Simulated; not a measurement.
A set of 12 reactions (hydrogenolysis), with CCSD(T)/CBS values in kJ/mol:

```json
{"reaction": "`FC[C@@]1(F)O[C@H]1F` + H₂ → `F[C@@H]1O[C@H]1F` + `CF`", "ΔE": "-38.1"}
{"reaction": "`FC[SiH2][AlH][Cl]` + H₂ → `[SiH3][AlH][Cl]` + `CF`", "ΔE": "-17.5"}
{"reaction": "`O[SiH](F)[SiH2]S` + H₂ → `O[SiH2]F` + `[SiH3]S`", "ΔE": "-26.1"}
{"reaction": "`FC[SiH2]BS` + H₂ → `B[SiH2]CF` + H₂S", "ΔE": "91.3"}
{"reaction": "`CO[SiH2][SiH2]Cl` + H₂ → `CO[SiH2][SiH3]` + HCl", "ΔE": "71.5"}
{"reaction": "`C#[C][Ga]([Cl])[Cl]` + H₂ → `C#[C][GaH][Cl]` + HCl", "ΔE": "92.9"}
{"reaction": "`O=C[Te][SiH2][AlH2]` + H₂ → `O=C[TeH]` + `[AlH2][SiH3]`", "ΔE": "73.3"}
{"reaction": "`[OH][In]([Br])[Br]` + H₂ → `[Br][InH][Br]` + H₂O", "ΔE": "1.1"}
{"reaction": "`CCC(O)=S` + H₂ → `CCC=S` + H₂O", "ΔE": "-48.1"}
{"reaction": "`C[CH](C)[SnH3]` + H₂ → `C[CH2][SnH3]` + CH₄", "ΔE": "-68.6"}
{"reaction": "`[CH3][GaH][Se]C` + H₂ → `C[Se][GaH2]` + CH₄", "ΔE": "-29.4"}
{"reaction": "`C=C[SiH2]CN` + H₂ → `C=C[SiH3]` + CH₃NH₂", "ΔE": "-34.9"}
```

Program: an electronic-structure code. Geometries: PBE0-D4/def2-TZVP. ΔE: electronic, gas phase. CCSD(T)/CBS adds triple-zeta CCSD(T) − MP2 to the extrapolated MP2 energy (def2 sets, frozen cores). This one scheme is used for every species. Functionals use def2-TZVPP. B3LYP here is the variant with VWN-RPA as its local correlation; programs differ in this. Elements past krypton have def2 core potentials. For Br, Ga, In, Se, Sn, Te outer-core shells are correlated without core-valence functions, which leaves a few kJ/mol of doubt a bond. Scalar relativity is left out up to krypton. Each species was taken in one conformer, which may not be the lowest. Close contacts that the SMILES don't draw, and that count in the energies: Al···F 2.02 Å in `FC[SiH2][AlH][Cl]`; Al···Te 2.86 Å in `O=C[Te][SiH2][AlH2]`.

Question: Give the mean, mean absolute and largest difference (level minus CCSD(T)/CBS, kJ/mol) for: PBE-D4, r2SCAN-D4, B3LYP-D4, ωB97X-V, ωB97M-V, B2PLYP, r2SCAN, B3LYP, MP2/def2-TZVPP, CCSD(T)/def2-TZVPP, MP2/def2-QZVPP, SCS-MP2/def2-QZVPP, HF/CBS(def2), CCSD/CBS(def2). (Best estimate.)

Answer: the program gave:
```tsv
level	mean	mean absolute	largest
PBE-D4	5.5	7.1	23.6
r2SCAN-D4	4.7	6.2	24.4
B3LYP-D4	-1.7	4.9	-13.9
ωB97X-V	-2.6	5.4	-18.5
ωB97M-V	-1.0	4.4	12.5
B2PLYP	-6.3	7.4	-20.5
r2SCAN	3.0	5.2	23.3
B3LYP	-12.2	13.3	-33.9
MP2/def2-TZVPP	3.5	4.3	7.8
CCSD(T)/def2-TZVPP	-3.1	3.6	-11.6
MP2/def2-QZVPP	5.2	5.6	12.6
SCS-MP2/def2-QZVPP	-2.0	3.5	-10.2
HF/CBS(def2)	-28.7	28.7	-66.6
CCSD/CBS(def2)	-6.1	6.1	-12.7
```

The largest T1 diagnostic in the set is 0.016, for `O=C[TeH]` (customary mark 0.02).

CCSD(T)/CBS is a level of theory with its own doubt, and the functionals carry their triple-zeta basis error, so these figures describe this set and don't rank the functionals.

Wall times of runs on species here (2 to 14 atoms): PBE-D4/def2-TZVPP single point (33 runs), 0.1 to 7.5 s each on 2 to 4 threads; B3LYP-D4/def2-TZVPP single point (33 runs), 0.1 to 15 s each on 2 to 4 threads; CCSD(T)/def2-QZVPP single point (7 runs), 0.15 to 16 s each on 2 threads, plus one NVIDIA H100 GPU for one of the runs; wB97M-V/def2-TZVPP single point (33 runs), 0.15 to 30 s each on 2 to 4 threads; MP2/def2-QZVPP single point (26 runs), 4.9 to 72 s each on 2 to 4 threads; PBE0-D4/def2-TZVP vibrational analysis (29 runs), 0.15 s to 6.5 min each on 2 to 4 threads. They ran on various AMD EPYC, Arm Neoverse and Intel Xeon processors (where recorded). Some hosts and some GPUs were shared, so the times are rough. The program was a development build.
